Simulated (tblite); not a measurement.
Start geometry of `C#C[SiH2]SC` from a force field or distance geometry (Å):
```
atom  x, y, z in Å
C1     1.8774    1.4279   -0.5274
C2     1.4676    0.3758   -0.1117
Si3    0.8907   -1.2454    0.5146
S4    -1.2687   -1.2263    0.5706
C5    -1.9121    0.3093   -0.1465
H6     2.2130    2.3585   -0.9211
H7     1.4007   -1.4886    1.8727
H8     1.3822   -2.3323   -0.3542
H9    -1.0121    0.8669   -0.4998
H10   -2.5857    0.0231   -1.0076
H11   -2.4475    0.9338    0.5844
```

Problem. What comes out of this run: tblite 0.8.0, GFN2-xTB geometry optimisation, gas phase?

Solution. 
```
atom  x, y, z in Å
C1     2.037    1.462   -0.480
C2     1.589    0.413   -0.099
Si3    0.802   -1.147    0.504
S4    -1.136   -0.637    1.292
C5    -1.854    0.202   -0.154
H6     2.446    2.373   -0.814
H7     1.511   -1.716    1.636
H8     0.617   -2.042   -0.638
H9    -1.223    1.039   -0.437
H10   -1.947   -0.500   -0.978
H11   -2.836    0.556    0.142
```

The energy falls by 19.4 kJ/mol over 110 L-BFGS steps, the largest force on an atom goes from 1.31 to 0.007 eV/Å, and the atoms move by 0.535 Å rms after alignment. The bond that changes most is C5–H10 (S-methyl carbon to methyl hydrogen), which shortens by 0.044 Å. Bonds longer at the end by more than 0.005 Å: 2 of 10; shorter: 7. Among the angles that change most is Si3–S4–C5, from 110.6° to 100.0°. Among the dihedrals that turn most is Si3–S4–C5–H11, from -116° to -177°. Rotational constants go from 4658, 2125, 1499 to 4862, 2024, 1591 MHz. The orientation of the end geometry is arbitrary; only internal coordinates are fixed.

On one thread, Intel Xeon at 2.50 GHz (x86_64), shared host with 64 logical CPUs at a one-minute load of 63, this took 1.6 s.

Its GFN2-xTB frequencies are all real (lowest 51 cm⁻¹). One conformer, not necessarily the lowest.

The numbers are calculated, not measured.
